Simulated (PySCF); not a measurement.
[Gd(MeCOO)]2+ relaxed at several levels

Computed with PySCF 2.14.0, def2-SVP on the ligands, density fitting, scalar-relativistic core potentials, no spin-orbit coupling, vacuum. Each row is relaxed at its own level from the same template. Distances are means of the shortest metal–ligand contacts, charges and spins Mulliken's; removal energies are rigid, with the ligand's formal charge and no counterpoise, so too large; for an anion taken off a cation in vacuum most of it is the attraction of opposite charges, and multiply charged cations can part far more cheaply with an electron moved from ligand to metal. lcecp potentials hold a fixed number of 4f electrons in the core, out of states, spins and gaps. Ligands: MeCOO acetate.

```tsv
level	basis on the metal	point group	M–MeCOO (Å)	charge on M (e)	removal of one MeCOO (eV)	strongest infrared band, degenerate modes summed (cm⁻¹)	unstable modes (below −25 cm⁻¹)
BP86	lcecp-1-SVP with ECP53	Cs	2.130	1.78	25.47	1456	0
```

What does the calculation give for PBE0, lcecp-1-SVP with ECP53?

point group: Cs, M–MeCOO (Å): 2.117, charge on M (e): 1.88, removal of one MeCOO (eV): 25.14, strongest infrared band, degenerate modes summed (cm⁻¹): 1540, unstable modes (below −25 cm⁻¹): 0.
```xyz
8

Gd    0.0199    0.0000   -0.4808
O     1.0753    0.0000    1.3546
O    -1.0886    0.0000    1.3298
C    -0.0175    0.0000    2.0655
C    -0.0279    0.0000    3.5181
H    -1.0499    0.0000    3.9150
H     0.5443   -0.8769    3.8771
H     0.5443    0.8769    3.8771
```

One start shape was tried for each, so a minimum needn't be the lowest isomer.

Timing: 8 timed runs behind this (inputs of 8 atoms) needed 0.1 s to 4.4 min of wall time each (median 24 s), on 2 threads of AMD EPYC 9R45 (Zen 5) or Arm Neoverse N1. The hosts were shared with other jobs, which can slow a run.
